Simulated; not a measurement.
Results of a calculation; reference values are marked as such.
Species: the erbium ion Er4+. Configuration: [Xe] 4f9.5 6p0.5 (fractional occupations, a model configuration). Level of theory: Dirac Kohn-Sham, PBE, spin-unpolarised, spherical densities, finite nucleus; open shells are shared between the two j in proportion to 2j + 1; Fermi nuclear charge, rms radius 5.2516 fm (a radial shooting solver on a logarithmic mesh with Libxc functionals).

X-ray form factor f0, the Fourier transform of the density (f0(0) = 64):

sin(theta)/lambda (1/angstrom),f0 (electrons)
0.05,63.377
0.1,61.653
0.15,59.155
0.2,56.201
0.25,53.028
0.3,49.814
0.4,43.758
0.5,38.584
0.6,34.284
0.8,27.567
1,22.689
1.25,18.650
1.5,16.119
2,12.628

Run time: the run behind this took 0.22 s (wall time) on one thread of Arm Neoverse N1. The host was shared with other jobs, which can slow a run.
